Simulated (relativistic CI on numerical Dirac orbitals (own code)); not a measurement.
## Radial parameters of Lv12+

Method of calculation: Dirac-Coulomb-Breit CI, KLI orbitals optimised for each configuration, model QED (radiative potential, 1s self-energy scaled to tabulated hydrogen-like ionisation energies up to Z = 110 and extrapolated), unscaled Slater integrals (own radial code, finite nucleus).

Slater integrals F^k, G^k are unscaled and averaged over j, outside the closed core [Xe] 4f14 5d10 5f14; ζ comes from projecting the Hamiltonian with its Breit term on Σ l·s of the shell.

- 6s2.6p6.6d4: F^2(6d,6d) = 88856, F^4(6d,6d) = 61532, ζ(6d) = 23200 cm⁻¹; <r>(6d) = 1.218, <r^2>(6d) = 1.65 (bohr units).
- 6s2.6p6.6d3.7s: F^2(6d,6d) = 88973, F^4(6d,6d) = 61601, ζ(6d) = 23491, G^2(6d,7s) = 42591 cm⁻¹; <r>(6d) = 1.215, <r^2>(6d) = 1.644, <r>(7s) = 1.562, <r^2>(7s) = 2.691 (bohr units).
- 6s2.6p6.6d3.6f: F^2(6d,6d) = 88999, F^4(6d,6d) = 61617, ζ(6d) = 23596, F^2(6d,6f) = 69973, F^4(6d,6f) = 46068, G^1(6d,6f) = 77828, G^3(6d,6f) = 49829, G^5(6d,6f) = 36475, ζ(6f) = 2231.4 cm⁻¹; <r>(6d) = 1.214, <r^2>(6d) = 1.642, <r>(6f) = 1.579, <r^2>(6f) = 2.784 (bohr units).

**Question.** Give the Racah parameters of the d shell in 6s2.6p6.6d4.

**Answer.** B = F²/49 − 5F⁴/441 = 1116 cm⁻¹ and C = 35F⁴/441 = 4883 cm⁻¹.

Averages of the first 10 configurations, taken without configuration mixing, which lowers the lowest level and can move excited configurations by several eV; other configurations of the list can lie among them:

```tsv
Configuration	Parity	States	Average energy above the lowest level (eV)
6s2.6p6.6d4	even	210	18.6
6s2.6p6.6d3.7s	even	240	42.5
6s2.6p6.6d3.6f	odd	1680	86.0
6s2.6p5.6d5	odd	1512	109.4
6s2.6p6.6d3.7p	odd	720	74.3
6s2.6p6.6d2.7s.7p	odd	540	98.7
6s2.6p6.6d2.6f.7s	odd	1260	111.0
6s2.6p6.6d3.6g	even	2160	137.4
6s2.6p6.6d3.8s	even	240	113.2
6s2.6p6.6d2.5g.7p	odd	4860	155.2
```

The calculation behind this took 4.8 s of wall time on one thread of Arm Neoverse N1. The host was shared, so the time is rough.
